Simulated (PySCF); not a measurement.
The multiplicity was assumed; other spin states weren't computed. def2 core potentials replace the inner electrons of W. The geometry has D4h symmetry (within 0.05 Å) and had no frequency check at the DFT level, so a distortion to lower symmetry isn't ruled out.

Excitations are Tamm–Dancoff values on a coarser integration grid. The basis has no diffuse functions, so Rydberg states are missing or too high.

Cartesian coordinates (Å):
```xyz
16

W      2.6652    -0.0008     0.0057
W     -0.0021     2.6652     0.0007
W     -2.6652     0.0009    -0.0037
W      0.0021    -2.6651    -0.0006
O      1.5409     1.5416     0.0028
O     -1.5527     1.5520    -0.0009
O     -1.5410    -1.5416     0.0038
O      1.5528    -1.5520     0.0049
O      3.6885     0.0041     1.3878
O      3.6933     0.0024    -1.3729
O     -0.0002     3.6911     1.3809
O      0.0032     3.6908    -1.3797
O     -3.6978    -0.0013     1.3714
O     -3.6840    -0.0052    -1.3891
O     -0.0021    -3.6977     1.3746
O     -0.0009    -3.6840    -1.3859
```
Charge 0, multiplicity 1.

Task: Predict the total energy, dipole moment and S1 excitation (TDA) from PySCF with PBE-D3(BJ)/def2-SVP.

Result: 
```yaml
total_energy: -31851.96 eV
dipole_moment: 0.01 D
S1 excitation (TDA): 3.84 eV
```
